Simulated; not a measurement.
The americium ion Am+, 94 electrons, occupied as [Rn] 5f7 7s1. All-electron calculation, scalar-relativistic Kohn-Sham, Slater X-alpha with alpha = 0.996, spin-polarised, spherical densities, point nucleus; open shells are filled with parallel spins first (spin-orbit coupling, left out, can overturn this in heavy ions). Program: a radial shooting solver on a logarithmic mesh with Libxc functionals.

Normalised radial functions P(r) = r R(r), r in bohr:

r	6s down	7s up
0.0008483	0.0680	0.0250
0.001168	0.0823	0.0302
0.001609	0.0980	0.0360
0.002198	0.1136	0.0417
0.003027	0.1279	0.0469
0.004168	0.1367	0.0502
0.005694	0.1347	0.0494
0.007842	0.1144	0.0420
0.01071	0.0695	0.0255
0.01475	-0.0059	-0.0022
0.02032	-0.1018	-0.0374
0.02776	-0.1834	-0.0673
0.03822	-0.1966	-0.0721
0.05222	-0.0862	-0.0315
0.07191	0.1326	0.0488
0.09904	0.2851	0.1046
0.1353	0.1459	0.0530
0.1863	-0.2426	-0.0898
0.2566	-0.3734	-0.1355
0.3505	0.0794	0.0336
0.4827	0.5614	0.2044
0.6595	0.2392	0.0658
0.9082	-0.6275	-0.2485
1.251	-1.0325	-0.2739
1.709	-0.7584	0.0883
2.353	-0.3074	0.5096
3.24	-0.0662	0.6333
4.427	-0.0071	0.4421
6.097	-0.0003	0.1706
8.329	0.0000	0.0344
11.47	0.0000	0.0029

6s down: eigenvalue -57.759 eV, 5 radial nodes at r = 0.0144, 0.0598, 0.154, 0.337, 0.723 bohr, <r> = 1.38 bohr, 90 % of the charge inside 1.96 bohr. 7s up: eigenvalue -11.316 eV, 6 radial nodes at r = 0.0144, 0.0598, 0.154, 0.335, 0.705, 1.61 bohr, <r> = 3.43 bohr, 90 % of the charge inside 4.90 bohr.

Run time: the run behind this needed 0.58 s (wall time) on one thread (processor not recorded).
